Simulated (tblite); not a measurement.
C₆H₉NSi.
Cartesian coordinates in Å at the GFN2-xTB level; atoms count from 1:
```
atom  x, y, z in Å
C1    -1.6952    0.7055   -1.3803
C2    -2.4763   -0.0539   -0.6209
Si3   -1.4816   -0.8901    0.7291
N4    -0.0467   -0.1134    0.1251
C5     1.1970   -0.2246    0.6189
C6     2.0602   -0.6982    1.4754
C7     2.6055    0.2373    0.4272
C8    -0.2457    0.7438   -1.0291
H9    -2.0245    1.2941   -2.2248
H10   -3.5349   -0.1455   -0.7947
H11   -1.3926   -2.3505    0.6342
H12   -1.7967   -0.4676    2.0971
H13    2.3112   -1.2960    2.3127
H14    3.1970   -0.1535   -0.3987
H15    2.8842    1.2543    0.6965
H16    0.3647    0.3982   -1.8743
H17    0.0674    1.7721   -0.8032
```

Computed with GFN2-xTB (tblite): harmonic, unscaled wavenumbers at the GFN2-xTB geometry, gas phase. The method is semi-empirical: single wavenumbers can be off by several per cent or more. Modes of hydrogen on silicon can be 10 to 20 % off. One conformer, not necessarily the lowest.

Harmonic wavenumbers (cm⁻¹): 70.2, 90.4, 135.8, 181.1, 313.4, 350.3, 395.6, 449.5, 470.1, 527.8, 533.2, 597.0, 654.7, 673.7, 703.6, 809.5, 816.8, 876.3, 911.8, 940.7, 969.6, 998.6, 999.6, 1048.3, 1052.3, 1088.2, 1152.6, 1170.6, 1190.8, 1252.6, 1289.0, 1324.8, 1461.2, 1502.7, 1645.9, 1917.2, 2215.6, 2247.3, 2868.7, 2907.4, 2942.2, 2976.8, 3060.1, 3105.4, 3259.6.

A = 3826, B = 1277, C = 980.5 MHz; mass 123.050 u (most abundant isotopes); point group Cs, symmetry number 1.

Zero-point energy?

½Σν̃ = 28074 cm⁻¹ = 80.27 kcal/mol.

Entropy at 200 K, 1 bar (ideal gas, RRHO, classical rotation)?

Translation 38.38, rotation 27.41, vibration 13.49: S = 79.3 cal/(mol K).

And Cp and H(200 K) − H(0)?

Cp = 24.95 cal/(mol K), of which vibrations give 17.00 (their classical limit is 45 R = 89.4); H(200 K) − H(0) = 3.14 kcal/mol without the zero-point energy, 1.55 from vibrations.

How do the functions run with temperature in this model?

```json
{"T (K)": "150", "S (cal/(mol K))": "72.9", "Cp (cal/(mol K))": "20.0", "H − H(0) (kcal/mol)": "2.02", "G − H(0) (kcal/mol)": "-8.91", "ln q(vib)": "1.92"}
{"T (K)": "250", "S (cal/(mol K))": "85.4", "Cp (cal/(mol K))": "30.2", "H − H(0) (kcal/mol)": "4.52", "G − H(0) (kcal/mol)": "-16.83", "ln q(vib)": "3.88"}
{"T (K)": "298.15", "S (cal/(mol K))": "91.2", "Cp (cal/(mol K))": "35.3", "H − H(0) (kcal/mol)": "6.10", "G − H(0) (kcal/mol)": "-21.08", "ln q(vib)": "4.88"}
{"T (K)": "400", "S (cal/(mol K))": "102.9", "Cp (cal/(mol K))": "45.0", "H − H(0) (kcal/mol)": "10.20", "G − H(0) (kcal/mol)": "-30.97", "ln q(vib)": "7.08"}
{"T (K)": "600", "S (cal/(mol K))": "124.0", "Cp (cal/(mol K))": "59.1", "H − H(0) (kcal/mol)": "20.71", "G − H(0) (kcal/mol)": "-53.71", "ln q(vib)": "11.55"}
{"T (K)": "900", "S (cal/(mol K))": "150.7", "Cp (cal/(mol K))": "72.1", "H − H(0) (kcal/mol)": "40.55", "G − H(0) (kcal/mol)": "-95.06", "ln q(vib)": "18.03"}
```

q(vib) and H(0) count from the zero-point level.

What must be added to the electronic energy to get the Gibbs energy at 200 K and 1 bar?

ZPE + [H(200 K) − H(0)] − T·S = 80.27 + 3.14 − 15.86 = 67.55 kcal/mol.

Which modes carry the vibrational entropy at 200 K?

70.2 cm⁻¹: 3.37; 90.4 cm⁻¹: 2.88; 135.8 cm⁻¹: 2.11; 181.1 cm⁻¹: 1.60; 313.4 cm⁻¹: 0.75; 350.3 cm⁻¹: 0.60 cal/(mol K); the other 39 give 2.19 together.

Hindered rotation and anharmonicity are outside this model. Other conformers, if any are populated, would add a mixing term that is left out.

The GFN2-xTB harmonic vibrations run behind this (17 atoms in its input) took 0.63 s on one thread of Arm Neoverse V1. The host was shared, so the time is rough.
